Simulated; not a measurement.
Results of a calculation; reference values are marked as such.
Sg, 106 electrons, occupied as [Rn] 5f14 6d4 7s2 (the NIST ground configuration). Code: a radial shooting solver on a logarithmic mesh with Libxc functionals. Model: Dirac Kohn-Sham, PBE, spin-unpolarised, spherical densities, point nucleus; open shells are shared between the two j in proportion to 2j + 1.

Normalised radial functions P(r) = r R(r) (large component), r in bohr:

```
   r/bohr * 5f5/2 (the largest magnitude, 1.19, reaches the edge; | marks zero)
 0.002288                             *
 0.002685                             *
 0.003125                             *
 0.003668                             *
 0.004304                             *
 0.005011                             *
  0.00588                             *
   0.0069                             *
 0.008097                             *
 0.009427                             *
  0.01106                             *
  0.01298                             *
  0.01511                             *
  0.01774                             *
  0.02081                             *
  0.02423                             *
  0.02843                             *
  0.03337                             |*
  0.03916                             |*
  0.04558                             |*
  0.05349                             | *
  0.06277                             |  *
  0.07308                             |   *
  0.08576                             |     *
   0.1006                             |       *
   0.1172                             |          *
   0.1375                             |            *
   0.1613                             |              *
   0.1893                             |              *
   0.2204                             |             *
   0.2587                             |         *
   0.3035                             |   *
   0.3534                         *   |
   0.4147                 *           |
   0.4866          *                  |
   0.5665     *                       |
   0.6648  *                          |
   0.7802   *                         |
   0.9156     *                       |
    1.066          *                  |
    1.251              *              |
    1.468                   *         |
    1.709                      *      |
    2.005                         *   |
    2.353                           * |
     2.74                            *|
    3.215                            *|
    3.773                             *
    4.427                             *
    5.154                             *
    6.048                             *
    7.098                             *
    8.263                             *
    9.697                             *
```

5f5/2: eigenvalue -31.199 eV, 1 radial node at r = 0.329 bohr, <r> = 0.853 bohr, 90 % of the charge inside 1.32 bohr.

The calculation behind this took 5.8 s (wall time) on one thread (processor not recorded).
